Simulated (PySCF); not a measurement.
Ranking problems on computed properties.

Species are written as SMILES; each is one conformer at its optimised geometry, gas phase, non-relativistic unless stated; the electronic structure was computed with PySCF and density fitting.

Dipoles, sizes and rotational constants follow the conformer. The torsions of the flexible species, by atom-mapped SMILES:
- `[O:1]=[CH:2][NH:3][SiH2:4][SiH2:5][OH:6]`: O1–C2–N3–Si4 2°, C2–N3–Si4–Si5 -50°, N3–Si4–Si5–O6 69°, H–O6–Si5–Si4 -35°
- `[O:1]=[CH:2][O:3][SiH2:4][NH:5][SiH3:6]`: O1–C2–O3–Si4 0°, C2–O3–Si4–N5 176°, O3–Si4–N5–Si6 -178°
- `[NH2:1][Si@H:2]([CH:3]=[O:4])[O:5][SiH3:6]`: N1–Si2–C3–O4 60°, N1–Si2–O5–Si6 9°, H–N1–Si2–C3 -45°, H–N1–Si2–C3 174°
- `[NH2:1][SiH2:2][C:3](=[O:4])[O:5][SiH3:6]`: N1–Si2–C3–O4 82°, Si2–C3–O5–Si6 178°, H–N1–Si2–C3 -41°, H–N1–Si2–C3 179°
- `[CH3:1][CH2:2][S:3][SiH2:4][NH:5][SiH3:6]`: C1–C2–S3–Si4 79°, C2–S3–Si4–N5 171°, S3–Si4–N5–Si6 176°

Problem. Rank by smallest rotational constant, highest first (GFN2-xTB).
A. `O=CO[SiH2]N[SiH3]`
B. `N[SiH2]C(=O)O[SiH3]`
C. `CCS[SiH2]N[SiH3]`
D. `O=CN[SiH2][SiH2]O`
E. `N[Si@H](C=O)O[SiH3]`

Solution. D (1.286 GHz), B (1.072 GHz), E (1.016 GHz), A (0.845 GHz), C (0.643 GHz).

Problem. Give the two extremes of that set in cm⁻¹.

Solution. `CCS[SiH2]N[SiH3]`: 0.0214 cm⁻¹; `O=CN[SiH2][SiH2]O`: 0.0429 cm⁻¹.

Problem. Rank by electronic spatial extent ⟨r²⟩ about the centre of nuclear charge, highest first (CAM-B3LYP/def2-SVPD at GFN2-xTB geometries).
A. `N[SiH2]C(=O)O[SiH3]`
B. `N[Si@H](C=O)O[SiH3]`
C. `O=CO[SiH2]N[SiH3]`
D. `[SiH2]([SiH2]NC=O)O`

Solution. C (1306 bohr²), B (1149 bohr²), A (1138 bohr²), D (941 bohr²).

Wall-clock times: TDDFT B3LYP/def2-SVPD (17 atoms), 53 s on one thread of Arm Neoverse V1; TDDFT CAM-B3LYP/def2-SVPD (4 runs, 13 atoms), 54 to 67 s each on one thread of Arm Neoverse N1. This isn't a like-for-like benchmark. The hosts were shared with other jobs.
